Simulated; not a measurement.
The same path of CH6BNO + H3N (14 atoms, charge 0, multiplicity 1) was run twice with different band settings. Lost on the way: B1–C2, N11–H14. Made: B1–N11, C2–H14.

Computed with RKS revPBE-D4/6-31G*.

Relaxed end points:

```xyz
14
Properties=species:S:1:pos:R:3
B 0.456 0.166 -0.120
C 0.442 0.385 1.472
H -0.582 0.285 1.881
H 1.062 -0.376 1.986
H 0.822 1.375 1.783
N 0.988 1.186 -0.966
H 1.017 1.086 -1.978
H 1.362 2.063 -0.622
O -0.025 -0.978 -0.724
H -0.369 -1.623 -0.042
N -0.961 -2.771 1.250
H -0.665 -3.745 1.118
H -0.579 -2.472 2.155
H -1.981 -2.793 1.363
```

```xyz
14
Properties=species:S:1:pos:R:3
B 0.095 -0.859 -0.584
C -0.278 0.206 2.662
H -0.616 0.562 3.648
H 0.676 0.686 2.395
H -1.022 0.453 1.891
N 1.284 -0.095 -0.831
H 2.201 -0.528 -0.891
H 1.217 0.763 -1.370
O -1.125 -0.198 -0.794
H -1.873 -0.801 -0.636
N 0.153 -2.237 -0.150
H -0.627 -2.650 0.358
H 1.038 -2.627 0.170
H -0.133 -0.886 2.688
```

Common settings: movable images 7; climbing image yes; spring 5.0 eV/Å²; optimiser quadratic models (default); start path through a guess of the saddle point; iteration limit 60; end points relaxed.

| run | force threshold |
| --- | --- |
| 1 | 0.05 eV/Å |
| 2 | 0.2 eV/Å |

What does each run give, and how far can it be trusted?

Run 1: converged after 34 iterations, highest image 2.187 eV above the first end. The profile has 2 maxima (images 5, 7) with wells between them (image 6): this band takes more than one step, which may be the mechanism or a detour left from its start path. Neighbouring images differ by up to 2.6 eV, so the band resolves the path poorly. A vibrational analysis at the climbing image gives one clearly imaginary mode, 1257i cm⁻¹: a first-order saddle point.
Run 2: converged after 17 iterations, highest image 2.226 eV above the first end. The threshold of 0.2 eV/Å is loose, so the images may lie well off the minimum-energy path. The profile has 2 maxima (images 5, 7) with wells between them (image 6): this band takes more than one step, which may be the mechanism or a detour left from its start path. Neighbouring images differ by up to 2.5 eV, so the band resolves the path poorly. The order of the stationary point at the top wasn't checked.
The orbitals stay closed-shell, which can raise the energy where a bond breaks towards radicals; this wasn't checked here.

Wall-clock times: revPBE-D4/6-31G* relaxation (2 runs, 14 atoms), 23 to 76 s each; revPBE-D4/6-31G* vibrational analysis, 70 s; revPBE-D4/6-31G* path search (2 runs, 14 atoms), 2.6 to 5.2 min each. They ran on 2 threads of Intel Xeon Platinum 8488C (Sapphire Rapids). Launch command: `dft run input.yaml --threads 2 --pin off --max-ram 3072MiB --backend cpu --events-out ev --progress --plain --runs-dir out`. Each time covers all that its run computed. The hosts were shared, so the times are rough. The program was a development build.
